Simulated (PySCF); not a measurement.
## Levels of Rn⁸³⁺ from EOM-EA-GCCSD

Reference: closed-shell Rn⁸⁴⁺, 1s2; one electron is added. Calculated with PySCF 2.14, two-component X2C-1e with screened spin-orbit coupling, an even-tempered Gaussian basis (15 s from 36 bohr⁻², ratio 2.6; 13 p from 46 bohr⁻², ratio 2.6; 6 d from 47 bohr⁻², ratio 2.8; 3 f from 2000 bohr⁻², ratio 2.8); frozen nothing; the 26 highest virtual spinors dropped; of the others 56 kept and the rest restored at second order. No Breit or QED terms. Binding energies in eV.

| level | Koopmans | second order | EOM-CCSD |
| --- | --- | --- | --- |
| 2s1/2 | 27947.5 | 27947.8 | 27947.8 |
| 2p1/2 | 27713.8 | 27714.4 | 27714.4 |
| 2p3/2 | 24644.2 | 24644.6 | 24644.6 |

Electric-dipole lines between these computed levels:

```
lower  upper  ΔE (eV)  vacuum wavelength (nm)
2s1/2  2p1/2   233.41                   5.312
2s1/2  2p3/2   3303.2                  0.3753
```

For comparison, the ionisation energy of Rn⁸³⁺ is 27903.1 ± 0.5 eV (theoretical estimate listed by NIST; NIST Atomic Spectra Database, ionization energies).

Only part of the computed levels is shown.
